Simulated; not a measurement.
Results of a calculation; reference values are marked as such.
Zr XIV, configuration [Ar] 3d9.

Code: a radial shooting solver on a logarithmic mesh with Libxc functionals. Model: Dirac Kohn-Sham, PBE, spin-unpolarised, spherical densities, finite nucleus; open shells fill j = l - 1/2 first; Fermi nuclear charge, rms radius 4.2694 fm.

Energy parts (eV):
part                       energy
total                  -96224.063
kinetic                 99488.217
electron-nucleus      -224198.910
Hartree                 31345.607
exchange-correlation    -2858.977

Orbitals (lengths in bohr, moments of r in powers of bohr):
[
 {"orbital": "1s1/2", "occ.": "2", "eigenvalue (eV)": "-18117.96", "<r^2>": "0.001852", "small-component weight": "2.12e-02"},
 {"orbital": "2s1/2", "occ.": "2", "eigenvalue (eV)": "-2762.903", "<r^2>": "0.03103", "small-component weight": "4.32e-03"},
 {"orbital": "2p1/2", "occ.": "2", "eigenvalue (eV)": "-2555.235", "<r^2>": "0.02353", "small-component weight": "4.32e-03"},
 {"orbital": "2p3/2", "occ.": "4", "eigenvalue (eV)": "-2469.156", "<r^2>": "0.02491", "small-component weight": "4.19e-03"},
 {"orbital": "3s1/2", "occ.": "2", "eigenvalue (eV)": "-681.0632", "<r^2>": "0.2316", "small-component weight": "1.16e-03"},
 {"orbital": "3p1/2", "occ.": "2", "eigenvalue (eV)": "-603.5532", "<r^2>": "0.2291", "small-component weight": "1.12e-03"},
 {"orbital": "3p3/2", "occ.": "4", "eigenvalue (eV)": "-589.1648", "<r^2>": "0.2388", "small-component weight": "1.08e-03"},
 {"orbital": "3d3/2", "occ.": "4", "eigenvalue (eV)": "-453.4016", "<r^2>": "0.2196", "small-component weight": "9.79e-04"},
 {"orbital": "3d5/2", "occ.": "5", "eigenvalue (eV)": "-450.6735", "<r^2>": "0.2225", "small-component weight": "9.70e-04"}
]

The highest occupied level is 3d5/2 at -450.67 eV. The electron density at the nucleus is 7.461e+04 e/bohr^3. The density falls to 0.001 e/bohr^3 at r = 1.44 bohr. Summed over all electrons, <r^2> = 4.080 bohr^2, which gives a Langevin (diamagnetic) susceptibility term of -3.23 x 10^-6 cm^3/mol.

Run time: the calculation behind this took 0.1 s of wall time on one thread of Arm Neoverse N1. The host was shared with other jobs, which can slow a run.
